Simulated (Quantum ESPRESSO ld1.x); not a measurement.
Input (ld1.x (Quantum ESPRESSO 7.5)):

```
 &input
    zed=88.0,
    iswitch=1,
    rel=2,
    dft='REVPBE',
    config='[Kr] 4d10 4f6',
    rel_dist='average',
    verbosity='high',
    lsmall=.true.,
    prefix='ld1',
    max_out_wfc=37,
    file_charge='ld1.rho',
 /
```

Output (excerpt):

```
     Program LD1 v.7.5 starts

     --------------------------- All-electron run ----------------------------

     dirac relativistic calculation

     atomic number is 88.00
     dft =REVPBE   lsd =0 sic =0 latt =0  beta=0.20 tr2=1.0E-14
     Exchange-correlation= REVPBE
                           (   1   4   4   4   0   0   0)
     mesh =2137 r(mesh) = 100.55081 a.u. xmin = -8.00 dx = 0.00800
     1 Ry =  13.60569312 eV, c = 137.03599908

     n l j   nl                  e(Ry)          e(Ha)          e(eV)
     Spin orbit split results
     1 0 0.5 1S 1( 2.00)   -7745.160492984   -3872.580246492-105378.2768559
     2 0 0.5 2S 1( 2.00)   -1502.556830456    -751.278415228 -20443.3271350
     2 1 0.5 2P 1( 2.00)   -1450.096344412    -725.048172206 -19729.5658608
     2 1 1.5 2P 1( 4.00)   -1223.904015682    -611.952007841 -16652.0624494
     3 0 0.5 3S 1( 2.00)    -445.774814560    -222.887407280  -6065.0753289
     3 1 0.5 3P 1( 2.00)    -422.198958994    -211.099479497  -5744.3094729
     3 1 1.5 3P 1( 4.00)    -370.289208993    -185.144604496  -5038.0413443
     4 0 0.5 4S 1( 2.00)    -175.776280212     -87.888140106  -2391.5581269
     4 1 0.5 4P 1( 2.00)    -165.283737648     -82.641868824  -2248.7998127
     4 1 1.5 4P 1( 4.00)    -150.553964068     -75.276982034  -2048.3910336
     3 2 1.5 3D 1( 4.00)    -332.725006349    -166.362503175  -4526.9543307
     3 2 2.5 3D 1( 6.00)    -321.952606512    -160.976303256  -4380.3883644
     4 2 1.5 4D 1( 4.00)    -133.845811164     -66.922905582  -1821.0650325
     4 2 2.5 4D 1( 6.00)    -130.936956382     -65.468478191  -1781.4880470
     4 3 2.5 4F 1( 2.57)    -109.849732066     -54.924866033  -1494.5817441
     4 3 3.5 4F 1( 3.43)    -109.031745651     -54.515872825  -1483.4524720
     Averaged results
     1 0     1S 1( 2.00)   -7745.160492984   -3872.580246492-105378.2768559
     2 0     2S 1( 2.00)   -1502.556830456    -751.278415228 -20443.3271350
     2 1     2P 1( 6.00)   -1299.301458592    -649.650729296 -17677.8969199
     3 0     3S 1( 2.00)    -445.774814560    -222.887407280  -6065.0753289
     3 1     3P 1( 6.00)    -387.592458993    -193.796229497  -5273.4640538
     4 0     4S 1( 2.00)    -175.776280212     -87.888140106  -2391.5581269
     4 1     4P 1( 6.00)    -155.463888594     -77.731944297  -2115.1939599
     3 2     3D 1(10.00)    -326.261566447    -163.130783223  -4439.0147509
     4 2     4D 1(10.00)    -132.100498295     -66.050249147  -1797.3188412
     4 3     4F 1( 6.00)    -109.382311257     -54.691155629  -1488.2221600

     final scf error:  5.5E-15 reached in  41 iterations

     Etot =  -48681.191183 Ry,  -24340.595592 Ha, -662341.348104 eV

     Ekin =   58651.341725 Ry,   29325.670862 Ha,  797992.156760 eV
     Encl = -119442.069875 Ry,  -59721.034938 Ha,-1625092.148700 eV
     Eh   =   12885.447529 Ry,    6442.723765 Ha,  175315.444837 eV
     Exc  =    -775.910562 Ry,    -387.955281 Ha,  -10556.801001 eV
```

Run on one thread of a shared host, so times are rough (Intel(R) Xeon(R) Processor @ 2.60GHz): 0.84 s of CPU time, 0.86 s wall, 41 iterations on 2137 mesh points.
